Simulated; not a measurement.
One geometry of CH8OSSi2 (`C[SiH](O)S[SiH3]`), several functionals.

```yaml
crystal:
  periodic: [false, false, false]
  atoms:
    - {symbol: C, position_ang: [-2.346933, -0.158539, 0.441919]}
    - {symbol: Si, position_ang: [-0.651967, -0.160886, -0.316229]}
    - {symbol: O, position_ang: [0.011760, -1.663281, -0.432625]}
    - {symbol: S, position_ang: [0.553341, 1.119892, 0.907801]}
    - {symbol: Si, position_ang: [2.416225, 0.809320, -0.094325]}
    - {symbol: H, position_ang: [-2.762727, 0.851994, 0.447522]}
    - {symbol: H, position_ang: [-3.016211, -0.803106, -0.133518]}
    - {symbol: H, position_ang: [-2.320776, -0.519548, 1.472877]}
    - {symbol: H, position_ang: [-0.663175, 0.331841, -1.712346]}
    - {symbol: H, position_ang: [0.237553, -2.109417, 0.385687]}
    - {symbol: H, position_ang: [3.290746, 1.950733, 0.270638]}
    - {symbol: H, position_ang: [3.060529, -0.454996, 0.341653]}
    - {symbol: H, position_ang: [2.212133, 0.771296, -1.564359]}
basis:
  gaussian: {orbitals: def2-TZVPP}
hamiltonian: {xc: {name: PBE-QIDH}}
```

```sh
$ dft run in.yaml --threads 4 --pin off --events-out ev --progress --plain --max-ram 10444MiB
```

Shortened log:

```
Functional definition: PBE-QIDH
1723 factors; integrals over basis functions are off by at most 1.1e-3 eV
mean field evaluation 1: about -29775.7638 eV, gradient 4.9e1 eV
mean field evaluation 2: about -29776.0188 eV, gradient 4.9e1 eV
mean field evaluation 4: about -29780.5896 eV, gradient 4.9e0 eV
mean field evaluation 8: about -29780.6495 eV, gradient 3.1e-1 eV
mean field evaluation 16: about -29780.6497 eV, gradient 9.7e-5 eV
mean field -29780.64969189 eV, -1094.4186901276 hartree, gradient 2.5e-6 eV, S^2 0.000000; 0 other end points of the search recorded, 0 dependent functions left out
17 core orbitals not correlated: weight in the atoms' cores, before any rotation towards them, 1.000 or more for the frozen orbitals, at most 0.000 for the correlated occupied ones
reference -29780.64970652 eV, -1094.4186906653 hartree; 16, 16 occupied and 267, 267 virtual orbitals, 1723 factors
second order -26.03315938 eV of doubles, -0.00000000 eV of singles
Total energy: -29789.32742631 eV, -1094.7375909857 hartree
```

It took 4.4 s on 4 threads of an Intel Xeon 6975P-C on a shared host, with 0.9 GiB of host memory at the peak.

Changing it to `hamiltonian: {xc: {name: r2SCAN0}, dispersion: d4}` (abridged; 3.8 s):

```
Functional definition: r2SCAN0
mean field evaluation 16: about -29806.1053 eV, gradient 7.6e-5 eV
mean field -29806.10526387 eV, -1095.3541651436 hartree, gradient 1.3e-5 eV, S^2 0.000000
Total energy: -29806.20716216 eV, -1095.3579098364 hartree
```

With the line `hamiltonian: {xc: {name: CAM-B3LYP}, dispersion: d4}` (abridged; 3 s):

```
Functional definition: CAM-B3LYP
mean field evaluation 16: about -29809.8469 eV, gradient 6.4e-5 eV
mean field -29809.84690157 eV, -1095.4916677926 hartree, gradient 6.4e-5 eV, S^2 0.000000
Total energy: -29810.15296580 eV, -1095.5029154458 hartree
```

The same input with `hamiltonian: {xc: {name: LC-wPBE}}` (abridged; 2.1 s):

```
Functional definition: LC-wPBE
mean field evaluation 16: about -29800.7966 eV, gradient 1.4e-4 eV
mean field -29800.79655427 eV, -1095.1590736639 hartree, gradient 4.4e-5 eV, S^2 0.000000
Total energy: -29800.79655427 eV, -1095.1590736642 hartree
```

With the line `hamiltonian: {xc: {name: BHLYP}, dispersion: d4}` (abridged; 2.7 s):

```
Functional definition: BHLYP
mean field evaluation 16: about -29808.8517 eV, gradient 1.9e-4 eV
mean field -29808.85168731 eV, -1095.4550943433 hartree, gradient 7.6e-5 eV, S^2 0.000000
Total energy: -29809.31261079 eV, -1095.4720329688 hartree
```

Changing it to `hamiltonian: {xc: {name: B97M-V}}` (abridged; 5.5 s):

```
Functional definition: B97M-V
mean field evaluation 16: about -29803.3022 eV, gradient 1.3e-3 eV
mean field -29803.30216273 eV, -1095.2511530764 hartree, gradient 4.1e-5 eV, S^2 0.000000
Total energy: -29803.30223551 eV, -1095.2511557510 hartree
```
